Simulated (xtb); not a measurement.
Species: C3H3, SMILES `C1=C[CH-]1` (charge -1, multiplicity 3).

### Question
Give a relaxed geometry from xtb with GFN2-xTB.

### Answer
One answer among several that fit: the end point of this relaxation (other conformers can exist; outside a Z-matrix the atoms follow the SMILES, hydrogens last).
Bonds (Å): C1–C2 1.459, C1–C3 1.459, C1–H4 1.115, C2–C3 1.459, C2–H5 1.115, C3–H6 1.115. Bond angles (°): C2–C1–C3 60.0, C2–C1–H4 127.4, C3–C1–H4 127.4, C1–C2–C3 60.0, C1–C2–H5 127.4, C3–C2–H5 127.4, C1–C3–C2 60.0, C1–C3–H6 127.4, C2–C3–H6 127.4.
